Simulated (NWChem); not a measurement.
Ionisation of trimethylarsine (C₃H₉As)

```
As
C 1 1.9886
H 2 1.1082 1 109.34
H 2 1.1082 3 108.12 1 -118.94
H 2 1.1090 3 109.12 4 -118.54
C 1 1.9886 2 96.80 3 169.71
H 6 1.1082 1 109.34 2 -169.71
H 6 1.1082 7 108.12 1 118.94
H 6 1.1090 7 109.12 8 118.54
C 1 1.9887 2 96.85 3 71.93
H 10 1.1082 1 109.32 2 169.78
H 10 1.1082 11 108.12 1 -118.91
H 10 1.1091 11 109.10 12 -118.53
```
Charge 0, spin multiplicity 1.

Program: NWChem. The geometry was optimised at PBE/def2-SVP, held to Cs symmetry and with no frequency check, so it may be a saddle point.

Basis set: def2-TZVP. The species with one electron less has spin multiplicity 2 and keeps the geometry of the parent. Δ marks differences of total energies (open shells unrestricted). −ε marks an orbital energy of the parent. That orbital need not have the symmetry of the hole or added electron in the Δ rows.

The Hamiltonian is non-relativistic. B3LYP has NWChem's definition, with VWN1-RPA local correlation. No SCF solution was tested for a lower state.

Question: Order these methods by the first vertical ionisation energy they give, lowest first: −ε(HOMO) of B3LYP, −ε(HOMO) of PBE, −ε(HOMO) of M06-2X, −ε(HOMO) of PBE0, ΔB3LYP, ΔPBE.

Answer: −ε(HOMO) of PBE (5.47 eV), −ε(HOMO) of B3LYP (6.37 eV), −ε(HOMO) of PBE0 (6.54 eV), −ε(HOMO) of M06-2X (7.60 eV), ΔPBE (8.50 eV), ΔB3LYP (8.66 eV)
